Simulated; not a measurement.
Reaction (substitution at a C–Si bond): `C[SiH2]C[SiH2]F` + `CCCCN` → `CCCCNC` + `F[SiH2]C[SiH3]`

Gas-phase electronic energies from the program, PBE0-D4/def2-TZVP geometries. CBS: MP2 limit from def2 TZ/QZ plus the TZ coupled-cluster correction, frozen cores. DFT in def2-TZVPP. B3LYP here is the variant with VWN-RPA as its local correlation; programs differ in this. One conformer a species, not always the lowest.

```csv
level,ΔE (eV)
PBE0,0.73
B3LYP,0.70
HF/def2-TZVPP,0.65
SCS-MP2/def2-QZVPP,0.72
```

(1) What does CCSD(T)/CBS give? (An estimate is asked.)

Largest T1 diagnostic among the species: 0.011.

Results:

(1) Computed: +0.75 eV. The listed levels differ from it by -0.02, -0.05, -0.10, -0.03 eV.

In def2-TZVPP, CCSD(T) changes the Hartree–Fock value by +0.07 eV (the triples alone add +0.00 eV) and MP2 changes it by +0.10 eV.

CCSD(T)/CBS has its own doubt, a few kJ/mol and more with outer-core shells, so smaller differences from it don't rank the levels.

Wall times of runs on species here: CCSD(T)/def2-TZVPP single point (4 runs), 8 s to 15 min each. They ran on 2 to 4 threads of various AMD EPYC, Arm Neoverse and Intel Xeon processors, plus one NVIDIA H100 GPU for one of the runs. Shared hosts and GPUs; development build.
